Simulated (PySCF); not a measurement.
AgI, triplet, at a GFN2-xTB geometry (such geometries of metal compounds can be far from the true shape) (an excited state: the ground state of AgI is a closed-shell singlet) (core potentials on Ag, I).

PySCF was given this input:
```python
from pyscf import gto, scf, dft

mol = gto.Mole()
mol.atom = '''
    Ag   -0.000000   -0.000000   -1.542697
    I     0.000000    0.000000    1.368052
'''
mol.basis = 'def2-svpd'
mol.ecp = {'Ag': 'def2-svpd', 'I': 'def2-svpd'}
mol.charge = 0
mol.spin = 2
mol.verbose = 4
mol.build()

mf = dft.UKS(mol)
mf.xc = 'bhandhlyp'
mf.kernel()
```

### Question
Give the HOMO energy at the level BHANDHLYP/def2-SVPD (PySCF).

### Answer
-4.99 eV

### Question
Give the number of basis functions at the level BHANDHLYP/def2-SVPD.

### Answer
69

### Question
Predict the Mulliken (on the basis functions themselves) charges in atom order from BHANDHLYP/def2-SVPD.

### Answer
Ag1 -0.10, I2 0.10

These values belong to the state on which the SCF converged, which isn't shown to be the lowest triplet, and not to the singlet ground state.
